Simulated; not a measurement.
In3+, 46 electrons, occupied as [Kr] 4d10.

Method: scalar-relativistic Kohn-Sham, PBE, spin-unpolarised, spherical densities, finite nucleus; Fermi nuclear charge, rms radius 4.6156 fm; computed with a radial shooting solver on a logarithmic mesh with Libxc functionals.

Energy parts (hartree):
| part | energy |
|---|---|
| total | -5879.54942 |
| kinetic | 6128.03123 |
| electron-nucleus | -14166.15146 |
| Hartree | 2317.34525 |
| exchange-correlation | -158.77444 |

Orbitals (lengths in bohr, moments of r in powers of bohr):
| orbital | occ. | eigenvalue (hartree) | <r^4> | <1/r> |
|---|---|---|---|---|
| 1s | 2 | -1020.997 | 3.718e-06 | 51.85 |
| 2s | 2 | -153.7995 | 0.0006514 | 11.82 |
| 2p | 6 | -138.1594 | 0.0004679 | 11.38 |
| 3s | 2 | -30.06790 | 0.02950 | 4.182 |
| 3p | 6 | -24.94521 | 0.03133 | 3.982 |
| 3d | 10 | -16.99114 | 0.02899 | 3.753 |
| 4s | 2 | -5.48603 | 0.9891 | 1.633 |
| 4p | 6 | -3.95969 | 1.460 | 1.477 |
| 4d | 10 | -1.75984 | 4.445 | 1.157 |

The highest occupied level is 4d at -47.888 eV. Summed over all electrons, <r^2> = 25.61 bohr^2, which gives a Langevin (diamagnetic) susceptibility term of -20.3 x 10^-6 cm^3/mol. For comparison, the ionisation energy in NIST's Atomic Spectra Database is 55.45 eV (measured). In exact Kohn-Sham theory the highest level is minus the ionisation energy, but local and semilocal functionals leave it too shallow, through self-interaction and a potential that decays too fast; potentials with the right tail come closer. The electron density at the nucleus is 1.795e+05 e/bohr^3 (large components only). The density falls to 0.001 e/bohr^3 at r = 2.98 bohr.

Run on one thread of a shared host, so times are rough (Arm Neoverse V2): 0.09 s of CPU time, 0.09 s wall, 15 iterations on 2189 mesh points.
